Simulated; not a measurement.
Problem. Species: Pu. Configuration: [Rn] 5f6 7s2. All-electron calculation, Dirac Kohn-Sham, BLYP, spin-unpolarised, spherical densities, finite nucleus; open shells fill j = l - 1/2 first; Fermi nuclear charge, rms radius 5.8948 fm. Program: a radial shooting solver on a logarithmic mesh with Libxc functionals. Some entries of the table are withheld. Estimate them.

| orbital | occ. | eigenvalue (eV) | r(max) (bohr) | <r> (bohr) |
|---|---|---|---|---|
| 1s1/2 | 2 | -121877.7 | 0.007818 | 0.01323 |
| 2s1/2 | 2 | -22948.87 | 0.04699 | 0.05470 |
| 2p1/2 | 2 | -22173.14 | 0.03331 | 0.04413 |
| 2p3/2 | 4 | -17911.30 | 0.04250 | 0.05463 |
| 3s1/2 | 2 | -5830.977 | 0.1328 | 0.1425 |
| 3p1/2 | 2 | -5471.532 | 0.1226 | 0.1336 |
| 3p3/2 | 4 | -4484.073 | 0.1409 | 0.1525 |
| 3d3/2 | 4 | (1) | 0.1081 | 0.1313 |
| 3d5/2 | 6 | (2) | 0.1129 | 0.1369 |
| 4s1/2 | 2 | -1501.819 | 0.2951 | 0.3092 |
| 4p1/2 | 2 | -1337.550 | 0.2907 | 0.3070 |
| 4p3/2 | 4 | -1077.299 | 0.3258 | 0.3440 |
| 4d3/2 | 4 | -814.2140 | 0.3132 | 0.3398 |
| 4d5/2 | 6 | -766.6634 | 0.3232 | 0.3508 |
| 4f5/2 | 6 | -420.4927 | 0.2735 | 0.3380 |
| 4f7/2 | 8 | -407.8708 | 0.2778 | 0.3433 |
| 5s1/2 | 2 | -334.1547 | 0.6097 | 0.6402 |
| 5p1/2 | 2 | -269.1090 | 0.6257 | 0.6641 |
| 5p3/2 | 4 | -205.8787 | 0.6980 | 0.7438 |
| 5d3/2 | 4 | -110.2236 | 0.7504 | 0.8287 |
| 5d5/2 | 6 | -100.8335 | 0.7740 | 0.8570 |
| 6s1/2 | 2 | -48.1286 | 1.297 | 1.423 |
| 6p1/2 | 2 | -29.4401 | 1.416 | (3) |
| 6p3/2 | 4 | -19.6400 | 1.623 | (4) |
| 7s1/2 | 2 | (5) | 3.479 | 4.143 |
| 5f5/2 | 6 | -1.8667 | 0.9864 | 1.438 |
| 6d3/2 | 0 | -1.4168 | 2.418 | 3.551 |
| 7p1/2 | 0 | -1.2486 | 4.609 | 5.759 |
| 6d5/2 | 0 | -1.0298 | 2.604 | 3.933 |
| 5f7/2 | 0 | -0.8794 | 1.008 | 1.528 |
| 7p3/2 | 0 | -0.7634 | 5.558 | 6.995 |

Solution. 
(1) 3d3/2 eigenvalue (eV): -3908.613
(2) 3d5/2 eigenvalue (eV): -3710.599
(3) 6p1/2 <r> (bohr): 1.598
(4) 6p3/2 <r> (bohr): 1.864
(5) 7s1/2 eigenvalue (eV): -3.7259

Run time: the calculation behind this took 0.21 s (wall time) on one thread of Arm Neoverse V2. The host was shared with other jobs, which can slow a run.
